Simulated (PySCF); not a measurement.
## Core levels of `[F][Hg][F]`, F2Hg

Bonds: Hg1-F2 1.916 Å, Hg1-F3 1.916 Å.

Level of theory for the core levels: PBE0/pcJ-1 (dyall-v2z on Hg), isolated molecule, finite nuclei, structure from PBE0-D3(BJ)/def2-SVP (PySCF integrals, density fitting).

Spinor energies are not binding energies: they lack relaxation and carry the functional's self-interaction error, while the splittings of deep shells compare well with spectra.

Task: List the spinor energies −ε of Hg1 between 25 eV and 9 keV with their spin–orbit splittings (spin–orbit X2C-1e with SNSO screening).

Result: 
```tsv
shell	−ε (eV)	splitting (eV)
3s	3520.1	
3p1/2	3248.6	432.38
3p3/2	2816.2	
3d3/2	2368.4	92.50
3d5/2	2275.9	
4s	785.7	
4p1/2	669.0	104.91
4p3/2	564.1	
4d3/2	373.3	19.81
4d5/2	353.5	
4f5/2	106.25	4.21
4f7/2	102.04	
5s	125.93	
5p1/2	86.89	18.49
5p3/2	68.40
```

Task: What binding energies does ΔSCF with one localised hole give?

Result: 
```tsv
atom	line	binding energy (eV)	−ε less binding energy (eV)	partner line (eV)
Hg1	4f7/2	108.51	-6.46	4f5/2 112.72
```

−ε falls short of the binding energy where the functional's self-interaction lifts the orbital by more than relaxation lowers the ion. The partner line adds the orbital splitting. Absolute values are off by a few eV, shifts between compounds are better.

Cost: the PySCF run behind this (3 atoms in its input) took 78 s of wall time on one thread of Intel Xeon Platinum 8488C, with a peak memory of 0.98 GiB. The host was shared, so the time is rough.
